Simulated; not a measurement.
Q: Name a neutral molecule of C, Cl, S, Si and H with size of the dipole moment (B3LYP/def2-TZVPP) between 0.80 and 1.10 D and HOMO energy (ωB97M-V/def2-TZVPP) between -8.25 and -7.95 eV (PBE0-D4/def2-TZVP geometry).

A: `Cl[SiH2]C1=CS1` (0.89 D, -8.04 eV). Other molecules can fit too; these were computed, each in one conformer that needn't be the lowest.

B3LYP here is the variant with VWN-RPA as its local correlation; programs differ in this.

Wall times of runs on this molecule (8 atoms): PBE0-D4/def2-TZVPP single point, 5.5 s; PBE0-D4/def2-TZVP vibrational analysis, 3.8 min. They ran on 2 threads of Arm Neoverse V1. The hosts were shared, and the program was a development build.
